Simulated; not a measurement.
Reactions of `C[B]([GeH3])[AlH][F]`.

Gas-phase electronic energies from the program, PBE0-D4/def2-TZVP geometries. CCSD(T)/CBS adds triple-zeta CCSD(T) − MP2 to the extrapolated MP2 energy (def2 sets, frozen cores). This one scheme is used for every species. Elements past krypton have def2 core potentials. For Ge, Sb, Se outer-core shells are correlated without core-valence functions, which leaves a few kJ/mol of doubt a bond. Scalar relativity is left out up to krypton. Each species was taken in one conformer, which may not be the lowest.

(1) Order these by ΔE at CCSD(T)/CBS, lowest first. (An estimate is asked.)
A. `C[B]([GeH3])[AlH][F]` + `[SiH3]S` → `[F][AlH][S][SiH3]` + `C[BH][GeH3]`
B. `C[B]([GeH3])[AlH][F]` + `FC(F)[SiH3]` → `[F][AlH][CH](F)[SiH3]` + `C[B](F)[GeH3]`
C. `C[B]([GeH3])[AlH][F]` + `[Cl][SbH2]` → `[F][AlH][SbH2]` + `C[B](Cl)[GeH3]`
D. `C[B]([GeH3])[AlH][F]` + `N=CO` → `N=[C](O)[AlH][F]` + `C[BH][GeH3]`
E. `C[B]([GeH3])[AlH][F]` + `O=C[SeH]` → `O=[CH][AlH][F]` + `C[B]([GeH3])[SeH]`
F. `C[B]([GeH3])[AlH][F]` + `OBF` → `FB[O][GeH3]` + `C[BH][AlH][F]`

Largest T1 diagnostic: 0.015, for `O=[CH][AlH][F]`.

Results:

(1) B (-224.6 kJ/mol), A (-148.2 kJ/mol), C (-132.2 kJ/mol), E (-107.7 kJ/mol), F (-20.4 kJ/mol), D (-9.1 kJ/mol).

Wall times of runs on species here (4 to 12 atoms): PBE0-D4/def2-TZVP relaxation (18 runs), 7 s to 1.7 min each; PBE0-D4/def2-TZVP vibrational analysis (16 runs), 16 s to 4.2 min each. They ran on 2 to 4 threads of various AMD EPYC, Arm Neoverse and Intel Xeon processors (where recorded). Some hosts were shared, and the program was a development build.
